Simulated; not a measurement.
Cu(en)(ox) (C₄H₈CuN₂O₄) was relaxed with r2SCAN-D4 (def2-SVP) in these states: charge +1 triplet, charge -1 singlet, neutral doublet. The geometries follow in no particular order.

A:

Cartesian coordinates in Å:
```
Cu 0.5761 0.1713 0.2536
N -0.3159 0.0798 -1.6088
C -1.5312 -0.7380 -1.4999
C -2.2149 -0.4325 -0.1671
N -1.2323 -0.5795 0.9145
H -0.5162 1.0341 -1.9176
H 0.3704 -0.2940 -2.2667
H -2.2377 -0.5854 -2.3348
H -1.2268 -1.7979 -1.5223
H -2.5644 0.6136 -0.1644
H -3.1055 -1.0729 -0.0396
H -1.1012 -1.5557 1.1901
H -1.4827 -0.0739 1.7662
O 1.3032 0.2932 1.9920
C 2.5395 0.7391 1.9721
O 3.2187 0.9150 2.9599
C 3.0863 1.0361 0.5376
O 4.2140 1.4421 0.3589
O 2.2205 0.8055 -0.4240
```

B:

```csv
atom,x (Å),y (Å),z (Å)
Cu1,-0.471,0.378,0.055
N2,1.511,0.410,0.444
C3,2.012,-0.984,0.382
C4,1.309,-1.693,-0.764
N5,-0.153,-1.506,-0.598
H6,1.974,1.004,-0.255
H7,1.703,0.853,1.348
H8,3.107,-1.024,0.259
H9,1.771,-1.471,1.341
H10,1.597,-1.244,-1.729
H11,1.587,-2.758,-0.801
H12,-0.536,-2.163,0.093
H13,-0.671,-1.689,-1.463
O14,-2.350,0.346,-0.368
C15,-3.062,1.351,-0.129
O16,-4.177,1.722,-0.253
C17,-1.912,2.660,0.699
O18,-2.479,3.647,1.014
O19,-0.760,2.162,0.726
```

C:

Cartesian coordinates in Å:
```
Cu 0.029 -1.349 0.682
N -1.682 -0.558 0.238
C -1.942 0.843 0.621
C -0.868 1.787 0.090
N 0.422 1.552 0.706
H -1.565 -0.613 -0.783
H -2.480 -1.145 0.486
H -2.931 1.176 0.238
H -1.957 0.899 1.722
H -0.861 1.699 -1.022
H -1.213 2.812 0.322
H 1.023 2.359 0.535
H 0.865 0.773 0.183
O 0.892 -0.585 -1.132
C 1.969 -1.283 -1.319
O 2.629 -1.330 -2.353
C 2.463 -2.139 -0.063
O 3.570 -2.660 -0.098
O 1.639 -2.238 0.946
```

**Question.** Judge from the bond lengths which geometry belongs to which state (an estimate).

**Answer.** A is the neutral doublet (Cu1–N5 2.067 Å, C15–C17 1.564 Å, Cu1–O14 1.888 Å); B is the charge +1 triplet (Cu1–N5 2.020 Å, C15–C17 1.929 Å, Cu1–O14 1.927 Å); C is the charge -1 singlet (Cu1–N5 2.928 Å, C15–C17 1.598 Å, Cu1–O14 2.150 Å).

At r2SCAN-D4/def2-SVP the highest occupied level of the relaxed charge -1 singlet lies above zero (up to 0.65 eV). By energy differences its removal costs 1.73 eV (each at its own geometry, to the charge 0 doublet, at PBE0-D4/def2-TZVP), and other spins of that charge weren't run.

Run times: 3 timed runs behind this (r2SCAN-D4/def2-SVP relaxation; inputs of 19 atoms) needed 19 s to 2.7 min of wall time each, on one NVIDIA H100 GPU, with 2 threads of AMD EPYC 7R13. Launch command: `dft run in.yaml --threads 2 --pin off --events-out ev --progress --plain --max-ram 22528MiB --backend cuda --devices 0, --max-vram 18GiB`. The hosts and some GPUs were shared, and the program was a development build.
